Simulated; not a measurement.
The numbers below are computed, except where a source is named.
All-electron atom: the neodymium ion Nd2+ in [Kr] 4d10 4f4 5s2 5p5 5f1 (not the ground configuration).

Level of theory: scalar-relativistic Kohn-Sham, OLYP, spin-unpolarised, spherical densities, finite nucleus; Fermi nuclear charge, rms radius 4.9123 fm (a radial shooting solver on a logarithmic mesh with Libxc functionals).

Energy parts (eV):
total: -261915.43
kinetic: 278729.54
electron-nucleus: -634906.62
Hartree: 100390.41
exchange-correlation: -6128.76

Orbitals (lengths in bohr, moments of r in powers of bohr):
| orbital | occ. | eigenvalue (eV) | <r> |
|---|---|---|---|
| 1s | 2 | -43415.35 | 0.02363 |
| 2s | 2 | -7044.974 | 0.1010 |
| 2p | 6 | -6301.455 | 0.08879 |
| 3s | 2 | -1545.206 | 0.2662 |
| 3p | 6 | -1310.652 | 0.2644 |
| 3d | 10 | -985.5703 | 0.2415 |
| 4s | 2 | -323.8544 | 0.6072 |
| 4p | 6 | -247.0178 | 0.6429 |
| 4d | 10 | -137.8007 | 0.7064 |
| 4f | 4 | -22.2835 | 1.024 |
| 5s | 2 | -60.7249 | 1.450 |
| 5p | 5 | -41.7019 | 1.664 |
| 5f | 1 | -6.0705 | 5.801 |

The highest occupied level is 5f at -6.071 eV. The density falls to 0.001 e/bohr^3 at r = 3.91 bohr. The electron density at the nucleus is 4.724e+05 e/bohr^3 (large components only). Summed over all electrons, <r^2> = 74.59 bohr^2, which gives a Langevin (diamagnetic) susceptibility term of -59.1 x 10^-6 cm^3/mol.

The run behind this needed 0.2 s of wall time on one thread (processor not recorded).
